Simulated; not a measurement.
Isolated molecules relaxed with PBE0-D4/def2-TZVP; ΔE leaves out vibrations. CCSD(T)/CBS is the MP2 limit (def2-TZVPP, def2-QZVPP) plus CCSD(T) − MP2 in def2-TZVPP, frozen cores. DFT in def2-TZVPP. B3LYP here is the variant with VWN-RPA as its local correlation; programs differ in this. For Mg outer-core shells are correlated without core-valence functions, which leaves a few kJ/mol of doubt a bond. Each species was taken in one conformer, which may not be the lowest.

Reaction (redistribution): `[SiH3][O][Mg][SH]` + `BN(C)[SiH2]C` → `BN(C)[SiH2][SiH3]` + `C[O][Mg][SH]`

`[SiH3][O][Mg][SH]`:

```xyz
8

Si    0.597    1.592   -0.753
O     0.195    0.150   -0.154
Mg   -0.255   -1.446    0.512
S    -0.800   -3.494    1.349
H    -0.442    2.094   -1.700
H     0.747    2.607    0.331
H     1.890    1.529   -1.495
H    -1.932   -3.032    1.910
```

`BN(C)[SiH2]C`:

Z-matrix (Å, degrees):
```
C
N 1 1.458
H 1 1.095 2 111.1
H 1 1.095 2 111.4 3 -120.1
H 1 1.090 2 109.8 3 120.0
Si 2 1.756 1 116.3 3 57.3
B 2 1.395 1 121.6 3 -123.0
C 6 1.865 2 111.3 1 65.9
H 6 1.491 2 107.6 1 -53.3
H 6 1.481 2 108.0 1 -171.9
H 7 1.200 2 119.4 1 0.1
H 7 1.198 2 119.3 1 -179.8
H 8 1.093 6 110.1 2 -179.5
H 8 1.093 6 110.9 2 60.9
H 8 1.092 6 111.6 2 -60.0
```

`BN(C)[SiH2][SiH3]`:

Cartesian coordinates in Å:
```
B -1.346 0.057 1.005
N -0.142 0.634 0.608
C 0.365 1.855 1.224
Si 0.862 -0.056 -0.659
Si -0.064 -2.003 -1.557
H -1.722 -0.948 0.469
H -1.993 0.569 1.876
H -0.328 2.197 1.993
H 1.343 1.686 1.686
H 0.480 2.651 0.481
H 2.215 -0.329 -0.091
H 1.055 0.975 -1.720
H -1.386 -1.734 -2.180
H -0.206 -3.061 -0.523
H 0.867 -2.492 -2.612
```

`C[O][Mg][SH]`:

```xyz
8

C    -0.019   -0.880    1.549
O    -0.106   -0.140    0.392
Mg   -0.216    0.805   -1.083
S    -0.380    2.046   -2.992
H    -0.041   -1.960    1.343
H     0.912   -0.673    2.096
H    -0.852   -0.664    2.233
H     0.704    1.466   -3.537
```

| species | B3LYP energy (Eh) |
| --- | --- |
| `[SiH3][O][Mg][SH]` | -965.64749 |
| `BN(C)[SiH2]C` | -451.48549 |
| `BN(C)[SiH2][SiH3]` | -702.86390 |
| `C[O][Mg][SH]` | -714.18645 |

**Question.** Work out ΔE.

**Answer.** ΔE = (-702.86390) + (-714.18645) − (-965.64749) − (-451.48549) = 0.08263 Eh = +51.9 kcal/mol. CCSD(T)/CBS gives +54.3 kcal/mol.

Largest T1 diagnostic among the species: 0.013.

From PBE to PBE0 (25 % exact exchange), in def2-TZVPP and without D4, ΔE moves by +2.4 kcal/mol. At CCSD(T), def2-SVP lies −7.2 kcal/mol from the extrapolated value and def2-TZVPP −0.8 kcal/mol.

Wall times of runs on species here (8 to 15 atoms): PBE0-D4/def2-TZVPP single point (4 runs), 1.5 to 4.6 s each; CCSD(T)/def2-SVP single point (4 runs), 2.1 to 8.5 s each; PBE0-D4/def2-TZVP relaxation (4 runs), 14 to 34 s each; MP2/def2-QZVPP single point (4 runs), 9.5 to 40 s each; PBE0-D4/def2-TZVP vibrational analysis (4 runs), 52 s to 4.5 min each; CCSD(T)/def2-TZVPP single point (4 runs), 23 s to 18 min each. They ran on 2 to 4 threads of Arm Neoverse V1 or Arm Neoverse V2 (where recorded). Some hosts were shared, so the times are rough. The program was a development build.
